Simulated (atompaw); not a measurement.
## B: PAW (atompaw) pseudisation with PBEsol, non-relativistic reference atom.

The input file (atompaw 4.2.0.5):

```
B 5
GGA-PBESOL loggrid 1500 logderivrange -4 5 226
2 2 0 0 0 0
2 0 1
2 1 0
0 0 0
c
v
v
1
1.55 1.15 1.35 1.20
y
-1.9
n
y
-0.4
n
custom rrkj gramschmidtortho sinc
2 0.5 troulliermartins
1.30
1.55
1.55
1.55
PWSCFOUT
UPFDX 0.0125d0 UPFXMIN -7.d0 UPFZMESH 5.d0
END
```

Command:

```bash
atompaw < B.input > B.log
```

Output (summary file):

```
Completed calculations for B (AE)

 Exchange-correlation type: GGA, Perdew-Burke-Ernzerhof modified (PBEsol)

 Radial integration grid is logarithmic
 r0 =   1.4561695E-03 h =   7.2808477E-03   n =      1500 rmax =   8.0000000E+01

 Non-relativistic calculation

 AEatom converged in  19 iterations
   nz     =   5.00
   delta  =       2.281716815864E-17

 All Electron Orbital energies:
  n  l      occupancy      energy
  1  0      2.0000000E+00 -1.5431995E+01
  2  0      1.0000000E+00 -2.2982772E+00
  2  1      0.0000000E+00 -1.8572702E+00

 Total energy
   Total                    :      -46.46984260490962

 ---
 Completed calculations for B (SC)

 Exchange-correlation type: GGA, Perdew-Burke-Ernzerhof modified (PBEsol)

 Radial integration grid is logarithmic
 r0 =   1.4561695E-03 h =   7.2808477E-03   n =      1500 rmax =   8.0000000E+01

 Non-relativistic calculation

 SCatom converged in   1 iterations
   nz     =   5.00
   delta  =       2.318760502939E-19

 Valence Electron Orbital energies:
  n  l      occupancy      energy
   2  0      1.0000000E+00 -2.2982772E+00
   2  1      0.0000000E+00 -1.8572702E+00

 Total energy
   Total                    :      -46.46984260487022
   Valence                  :       -8.24322103475233

 PAW parameters:
       lmax =            1
         rc =    1.5560816002709625
        irc =          959
   rc_shape =    1.1541112148648227
    rc_vloc =    1.3548570016255645
    rc_core =    1.2057111436618495
   Vloc: Norm-conserving Troullier-Martins with l= 2;e=   5.0000E-01
   Projector type: RRKJ pseudization + Gram-Schmidt ortho.
   Sinc^2 compensation charge shape zeroed at   1.1541E+00

 Number of basis functions     4
 No.   n  nodes  l      Energy         Cp coeff         Occ
  1    2    1    0   -0.2298277E+01  0.1000000E+01  0.1000000E+01
  2  999    2    0   -0.1900000E+01 -0.2400787E-01  0.0000000E+00
  3    2    0    1   -0.1857270E+01  0.1000000E+01  0.0000000E+00
  4  999    1    1   -0.4000000E+00  0.5657384E-02  0.0000000E+00

 Eigenvalues of overlap operator (in the basis of projectors):
    1        1.74812539E-01
    2        9.62105504E-01
    3        1.65969954E+00
    4        5.38583809E+03

 Orbital leakage outside PAW augmentation regions
   orb  is_core?  %out_of_sphere
   1 0    T           0.02
   2 0    F          50.58
   2 1    F          46.28

 Summary of PAW energies
   Total valence energy     :     -8.24315299302211
   Smooth energy            :     10.52080683515029
   One center               :    -18.76395982817240
   Smooth kinetic           :      0.79107192382718
   Vloc energy              :     -0.08015996460047
   Smooth exch-corr         :     -0.55107048785094
   One-center xc            :     -5.58348117552876
```

The run took about 0.32 s on one core of a shared server CPU.
